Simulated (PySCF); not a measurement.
Ga(OH)2(SMe) (CH5GaO2S), SMILES C[S][Ga]([OH])[OH].

Coordinates come from a B3LYP-D3(BJ)/def2-SVP optimisation. The structure was generated by enumeration; whether it is a known compound was not checked. Other conformers were not sampled.

Two levels are set side by side: TDDFT-PBE/def2-SVPD (PySCF) and TDDFT-PBE0/def2-SVPD (PySCF). Vertical, same geometry. The lowest singlet is HOMO→LUMO 100 % with PBE and HOMO→LUMO 96 % with the other functional; states are paired by order. Differences are taken from unrounded values.

| quantity | TDDFT-PBE0 |
|---|---|
| lowest singlet excitation (eV) | 4.77 |
| lowest triplet excitation (TDA) (eV) | 4.47 |
| first bright state (f over 0.05) (eV) | 6.62 |
| its oscillator strength | 0.19 |

Question: What does TDDFT-PBE give, and how far is it from TDDFT-PBE0? (Estimate from the structure and the level; the computed values follow.)

Answer: 
```
quantity                               TDDFT-PBE  TDDFT-PBE minus TDDFT-PBE0
-------------------------------------  ---------  --------------------------
lowest singlet excitation (eV)              4.05                       -0.72
lowest triplet excitation (TDA) (eV)        3.82                       -0.64
first bright state (f over 0.05) (eV)       5.86                       -0.76
its oscillator strength                     0.11                       -0.08
```

Functionals without exact exchange tend to place singlet excitations lower, as here. Differences between two approximate levels are no errors against the true value.

Rough cost on one machine, each run with all the roots and properties that it gave: TDDFT-PBE0 against TDDFT-PBE about 3 times.
